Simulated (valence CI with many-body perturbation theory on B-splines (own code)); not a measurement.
# Valence orbitals of Bh34+

Calculated by relativistic CI+MBPT: five valence electrons over a frozen Dirac-Fock core [Xe] 4f14, a basis of 7 s, 7 p, 8 d, 6 f, 4 g, 1 h functions for each j, with the one-electron correlation potential Σ1, the two-electron term Σ2, the three-electron term Σ3, Breit, model QED; selected CI, second order for the rest, scaled by the run's own slope (own B-spline code, finite nucleus).

The last digits are not significant, and no measured levels were compared; by estimate large intervals hold to a few tenths of a per cent, small ones and those within an open d or f shell to about a per cent. Excitations out of the core, of the other parity, are not computed and may begin above about 117 eV (a cautious bound); beyond it only levels of the ground parity were kept, without lifetimes.

These are the spectroscopic orbitals of the CI (the correlating ones are not listed), shaped by the core and the other valence electrons. h is the expectation value of the core's Dirac-Fock operator, without the valence repulsion; Σ1 is computed up to l = 3 at one energy for each symmetry, that of its lowest orbital but kept below the first core excitation, so for empty shells it is not the orbital's own correlation shift; Breit and QED include the response of the core.

| Orbital | h (hartree) | Σ1 (cm⁻¹) | Breit (cm⁻¹) | QED (cm⁻¹) | ⟨r⟩ (bohr) |
| --- | --- | --- | --- | --- | --- |
| 6s1/2 | -37.849 | -15735 | 6670 | 5108 | 0.8174 |
| 7s1/2 | -25.086 | -6280 | 3573 | 2752 | 1.234 |
| 8s1/2 | -17.895 | -3318 | 2098 | 1647 | 1.737 |
| 6p1/2 | -36.001 | -15462 | 9975 | 850 | 0.8390 |
| 7p1/2 | -24.066 | -6494 | 5485 | 474 | 1.266 |
| 8p1/2 | -17.269 | -3493 | 3214 | 289 | 1.779 |
| 6p3/2 | -32.927 | -10475 | 4115 | 939 | 0.9243 |
| 7p3/2 | -22.384 | -4855 | 2374 | 546 | 1.365 |
| 8p3/2 | -16.243 | -2731 | 1742 | 339 | 1.895 |
| 5d3/2 | -48.5 | -21117 | 8192 | -902 | 0.5642 |
| 6d3/2 | -30.078 | -9979 | 3738 | -303 | 0.9581 |
| 7d3/2 | -20.756 | -5020 | 2100 | -163 | 1.427 |
| 5d5/2 | -47.329 | -19128 | 4887 | -375 | 0.5809 |
| 6d5/2 | -29.517 | -9865 | 2355 | -83.5 | 0.9780 |
| 7d5/2 | -20.439 | -5003 | 1379 | -41.3 | 1.450 |
| 5f5/2 | -40.149 | -37043 | 1869 | -850 | 0.6085 |
| 6f5/2 | -26.091 | -10837 | 1055 | -347 | 1.039 |
| 5f7/2 | -39.842 | -31633 | 352 | -630 | 0.6154 |
| 6f7/2 | -25.931 | -10278 | 326 | -247 | 1.046 |
| 5g7/2 | -33.027 |  | -457 | -445 | 0.6384 |
| 5g9/2 | -32.983 |  | -1087 | -389 | 0.6407 |

Among the shells of the start configuration 5d5, Σ1 is largest in size for 5d3/2, where it is 0.20 % of h.

Lowest root of each symmetry, sizes in configuration state functions:

```tsv
J	Parity	Roots	Reference	Variational	Second order	Change by selected CI (cm⁻¹)	Change by second order (cm⁻¹)
1/2	even	6	108	28508	564505	-7023	-22
3/2	even	8	193	29145	1076616	-6538	-55
5/2	even	11	251	30051	1509976	-6798	-82
7/2	even	8	268	28187	1455289	-6244	-141
9/2	even	6	253	28403	1492202	-6500	-147
11/2	even	4	208	27995	1483380	-6399	-92
13/2	even	2	156	29351	1091990	-6112	-42
1/2	odd	7	48	31977	603341	-14543	-53
3/2	odd	11	83	31986	1175695	-12872	-152
5/2	odd	15	100	31475	1647240	-14856	-180
7/2	odd	15	99	30611	1750370	-14822	-278
9/2	odd	14	80	29923	1959530	-14254	-398
11/2	odd	11	57	29691	1804075	-13663	-378
13/2	odd	7	34	30089	1542166	-13933	-264
15/2	odd	5	17	30099	953300	-14061	-178
17/2	odd	2	6	30437	725409	-13577	-63
19/2	odd	1	2	19190	466183	-13502	-28
```

Cost: the calculation behind this needed 13 min of wall time on one thread of Intel Xeon at 2.3 GHz. The host was shared with other jobs, which can slow a run.
